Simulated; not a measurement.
One geometry of Cu(IH)(SMe) (C₄H₇CuN₂S), several levels of theory.

```yaml
crystal:
  periodic: [false, false, false]
  atoms:
    - {symbol: C, position_ang: [0.208207, -0.494060, 0.723187]}
    - {symbol: C, position_ang: [0.840825, -0.253378, 2.910852]}
    - {symbol: C, position_ang: [-0.421808, -0.770365, 2.907386]}
    - {symbol: C, position_ang: [-0.469659, 1.126988, -3.717675]}
    - {symbol: Cu, position_ang: [0.206010, -0.473519, -1.146359]}
    - {symbol: N, position_ang: [1.189978, -0.098419, 1.582354]}
    - {symbol: N, position_ang: [-0.773140, -0.902184, 1.576961]}
    - {symbol: S, position_ang: [0.233893, -0.516617, -3.293892]}
    - {symbol: H, position_ang: [2.076317, 0.264582, 1.250449]}
    - {symbol: H, position_ang: [1.500739, 0.008789, 3.733671]}
    - {symbol: H, position_ang: [-1.079984, -1.047797, 3.726583]}
    - {symbol: H, position_ang: [-1.657767, -1.264869, 1.240193]}
    - {symbol: H, position_ang: [-1.497900, 1.252165, -3.342564]}
    - {symbol: H, position_ang: [-0.501336, 1.211558, -4.815500]}
    - {symbol: H, position_ang: [0.145617, 1.957135, -3.335657]}
basis:
  gaussian: {orbitals: def2-TZVP, initial_orbitals: start.molden}
hamiltonian: {xc: r2scan, dispersion: d4}
scf: {omitted_lower_state_checks: [starts]}
output: {orbitals: {seedname: orbitals}}
```

The file start.molden holds the orbitals of an earlier run on this structure, at another level or in another basis.

```sh
$ dft run in.yaml --threads 4 --pin off --events-out ev --progress --plain --max-ram 4787MiB
```

It prints (some lines left out):

```
Functional definition: r2SCAN
2052 factors; their error is unknown
mean field evaluation 1: about -62717.4621 eV, gradient 8.8e0 eV
mean field evaluation 2: about -62717.5673 eV, gradient 2.9e-1 eV
mean field evaluation 4: about -62717.5156 eV, gradient 6.3e-4 eV
mean field -62717.51556706 eV, -2304.8261856306 hartree, gradient 9.3e-6 eV, S^2 0.000000; 0 other end points of the search recorded, 0 dependent functions left out
reference -62717.51558560 eV, -2304.8261863120 hartree; 45, 45 occupied and 265, 265 virtual orbitals, 2052 factors
Total energy: -62717.61697877 eV, -2304.8299124422 hartree
Checks for a lower state left out: starts
```

Hardware: 4 threads of Arm Neoverse V2 on a shared host. Wall time 9 s, peak host memory 0.59 GiB.

As the first input, with `hamiltonian: {xc: pbe, dispersion: d4}`, `output: {forces: true, orbitals: {seedname: orbitals}}` (abridged; 5.5 s):

```
Functional definition: PBE
mean field -62702.57012831 eV, -2304.2769508870 hartree, gradient 1.2e-5 eV, S^2 0.000000
Total energy: -62702.97088607 eV, -2304.2916784627 hartree
Atom 0 force    -0.006198     0.015985     0.024269 eV/Å
Atom 1 force    -0.002401    -0.003524     0.171429 eV/Å
Atom 2 force     0.002878    -0.000194     0.171694 eV/Å
Atom 3 force    -0.089380     0.209248    -0.079924 eV/Å
Atom 4 force     0.023521    -0.053794    -0.181190 eV/Å
Atom 5 force     0.073321     0.025558     0.005910 eV/Å
Atom 6 force    -0.070546    -0.033048     0.004535 eV/Å
Atom 7 force    -0.017483     0.040320     0.078916 eV/Å
Atom 8 force    -0.003253    -0.002032    -0.014941 eV/Å
Atom 9 force    -0.090527    -0.035711    -0.093733 eV/Å
Atom 10 force     0.089965     0.038293    -0.093225 eV/Å
Atom 11 force     0.003822     0.000765    -0.014579 eV/Å
Atom 12 force     0.102262    -0.051070    -0.018798 eV/Å
Atom 13 force     0.017757    -0.042100     0.059240 eV/Å
Atom 14 force    -0.033738    -0.108696    -0.019606 eV/Å
Dipole moment:    -0.075552     0.159335     1.987462 e Å
Checks for a lower state left out: starts
```

First input, but with `hamiltonian: {xc: {name: B2PLYP}}`, `correlation: {frozen_orbitals: {C: 1, Cu: 9, H: 0, "N": 1, S: 5}}` and without the key `output` (abridged; 13 s):

```
Functional definition: B2PLYP
mean field -62689.39613502 eV, -2303.7928155630 hartree, gradient 1.1e-6 eV, S^2 0.000000
20 core orbitals not correlated: weight in the atoms' cores, before any rotation towards them, 1.000 or more for the frozen orbitals, at most 0.000 for the correlated occupied ones
second order -56.53042790 eV of doubles, -0.00000000 eV of singles
Total energy: -62704.65957281 eV, -2304.3537365560 hartree
Checks for a lower state left out: starts
```

The first input with `hamiltonian: {xc: hse06, dispersion: d4}` (abridged; 8 s):

```
Functional definition: HSE06
mean field -62702.92395094 eV, -2304.2899536287 hartree, gradient 1.5e-5 eV, S^2 0.000000
Total energy: -62703.24093449 eV, -2304.3016025593 hartree
Checks for a lower state left out: starts
```

Geometry: r2SCAN-D4/def2-SVP.

HSE06 is defined as in plane-wave codes, on full-range PBE exchange. Correlated methods freeze 20 core orbitals.
